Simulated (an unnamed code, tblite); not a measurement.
Species of one formula, C4H4MgO10²⁻ (singlet), each relaxed with PBE-D4/def2-SVP in the unnamed code.

The xTB rows come from tblite. Correlated methods freeze 15 core orbitals; core or outer-core shells of Mg are correlated, in sets that lack core-valence functions. A multiply charged anion in the gas phase is held together partly by the finite basis.

A: At HF/STO-3G, PBE-D4/def2-TZVPD, r2SCAN-D4/def2-TZVPD the highest occupied level of the charge -2 singlet lies above zero (up to 2.53 eV). In Hartree–Fock with STO-3G the lack of diffuse functions raises the level. The electron is either unbound and held by the finite basis, or the level is raised by self-interaction error. B: At HF/STO-3G, PBE-D4/def2-TZVPD, r2SCAN-D4/def2-TZVPD the highest occupied level of the charge -2 singlet lies above zero (up to 2.46 eV). In Hartree–Fock with STO-3G the lack of diffuse functions raises the level. The electron is either unbound and held by the finite basis, or the level is raised by self-interaction error.

Other spin states weren't relaxed.

A:

```xyz
19

C    -1.716    2.054    1.040
C    -1.865    0.809    2.028
C     1.716   -2.054   -1.039
C     1.865   -0.809   -2.027
Mg   -0.001    0.000    0.000
O     1.428    1.021    1.501
O    -1.428   -1.020   -1.504
O    -0.768    1.910    0.148
O    -2.439    3.045    1.180
O    -2.701    0.838    2.936
O    -1.018   -0.160    1.788
O     0.769   -1.909   -0.146
O     2.437   -3.046   -1.181
O     2.704   -0.836   -2.933
O     1.015    0.158   -1.790
H     0.748    0.594    2.084
H     0.884    1.774    1.149
H    -0.890   -1.774   -1.148
H    -0.742   -0.596   -2.084
```

B:

```xyz
19

C    -1.0421    2.4417   -1.0619
C    -2.0430    2.0170    0.1040
C     2.4124   -1.5594    0.0357
C     2.2249   -0.9755    1.5073
Mg   -0.0307   -0.0380   -0.0118
O    -0.7509   -0.8605   -2.1408
O    -1.2085   -1.5677    1.4024
O    -0.0553    1.6009   -1.2558
O    -1.2461    3.4778   -1.7003
O    -3.0281    2.7120    0.3655
O    -1.7027    0.9024    0.6952
O     1.4614   -1.2017   -0.7860
O     3.3777   -2.2792   -0.2324
O     3.0562   -1.2342    2.3818
O     1.1426   -0.2530    1.6649
H     0.1537   -1.2550   -2.0346
H    -0.5386    0.1000   -2.2730
H    -0.4103   -1.2761    1.9151
H    -1.7727   -0.7515    1.4247
```

**Question.** Estimate which lies lowest at each level, and how far above it the others are (kcal/mol).

**Answer.** 
```csv
level,A,B
GFN1-xTB,1.9,0.0
GFN2-xTB,6.3,0.0
HF/STO-3G,3.6,0.0
HF/def2-SVPD,7.4,0.0
PBE-D4/def2-TZVPD,5.4,0.0
r2SCAN-D4/def2-TZVPD,5.2,0.0
PBE0-D4/def2-TZVPD,5.7,0.0
MP2/def2-SVPD,5.5,0.0
```
Point groups (tolerance 0.1 Å): A C2h, B C2. A and B have the same bonds, so they are conformers or stereoisomers.

Run times (inputs of 19 atoms; wall time on Arm Neoverse V1), for example: PBE-D4/def2-TZVPD single point in the unnamed code (2 runs), 29 to 31 s each on 4 threads; MP2/def2-SVPD single point in the unnamed code (2 runs), 37 to 40 s each on 4 threads; r2SCAN-D4/def2-TZVPD single point in the unnamed code (2 runs), 40 to 44 s each on 4 threads; PBE0-D4/def2-TZVPD single point in the unnamed code (2 runs), 70 to 84 s each on 4 threads. Each time covers all that its run computed. The hosts were shared with other jobs. The unnamed code was a development build.
